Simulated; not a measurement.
The numbers below are computed, except where a source is named.
All-electron atom: Po XLVII in [Kr] 4d2. Level of theory: scalar-relativistic Kohn-Sham, LB94 model potential, spin-polarised, spherical densities, finite nucleus; open shells are filled with parallel spins first (spin-orbit coupling, left out, can overturn this in heavy ions); Fermi nuclear charge, rms radius 5.5628 fm (a radial shooting solver on a logarithmic mesh with Libxc functionals).

Normalised radial functions P(r) = r R(r), r in bohr:

| r | 3d up | 3d down | 4d down |
|---|---|---|---|
| 0.0008561 | 0.0000 | 0.0000 | 0.0000 |
| 0.001088 | 0.0001 | 0.0001 | 0.0001 |
| 0.001384 | 0.0002 | 0.0002 | 0.0001 |
| 0.001759 | 0.0003 | 0.0003 | 0.0002 |
| 0.002218 | 0.0006 | 0.0006 | 0.0004 |
| 0.00282 | 0.0011 | 0.0011 | 0.0007 |
| 0.003585 | 0.0021 | 0.0021 | 0.0014 |
| 0.004557 | 0.0039 | 0.0039 | 0.0026 |
| 0.005793 | 0.0074 | 0.0074 | 0.0048 |
| 0.007364 | 0.0140 | 0.0140 | 0.0091 |
| 0.009362 | 0.0261 | 0.0261 | 0.0170 |
| 0.0119 | 0.0482 | 0.0482 | 0.0314 |
| 0.01513 | 0.0877 | 0.0877 | 0.0570 |
| 0.01923 | 0.1565 | 0.1565 | 0.1014 |
| 0.02445 | 0.2723 | 0.2721 | 0.1756 |
| 0.03083 | 0.4504 | 0.4502 | 0.2885 |
| 0.0392 | 0.7276 | 0.7273 | 0.4606 |
| 0.04983 | 1.1147 | 1.1142 | 0.6917 |
| 0.06335 | 1.5980 | 1.5972 | 0.9572 |
| 0.08053 | 2.1092 | 2.1080 | 1.1838 |
| 0.1024 | 2.5148 | 2.5134 | 1.2399 |
| 0.1301 | 2.6483 | 2.6472 | 0.9674 |
| 0.1654 | 2.3934 | 2.3935 | 0.2776 |
| 0.2103 | 1.7873 | 1.7888 | -0.7090 |
| 0.2674 | 1.0507 | 1.0521 | -1.6030 |
| 0.3372 | 0.4749 | 0.4752 | -1.9463 |
| 0.4286 | 0.1454 | 0.1454 | -1.6125 |
| 0.5449 | 0.0280 | 0.0279 | -0.9023 |
| 0.6927 | 0.0030 | 0.0030 | -0.3208 |
| 0.8806 | 0.0001 | 0.0001 | -0.0656 |
| 1.119 | 0.0000 | 0.0000 | -0.0067 |

3d up: eigenvalue -4943.8 eV, 0 radial nodes, <r> = 0.152 bohr, 90 % of the charge inside 0.234 bohr. 3d down: eigenvalue -4942.4 eV, 0 radial nodes, <r> = 0.152 bohr, 90 % of the charge inside 0.234 bohr. 4d down (empty): eigenvalue -2391.5 eV, 1 radial node at r = 0.178 bohr, <r> = 0.347 bohr, 90 % of the charge inside 0.505 bohr.

The calculation behind this needed 0.14 s of wall time on one thread (processor not recorded).
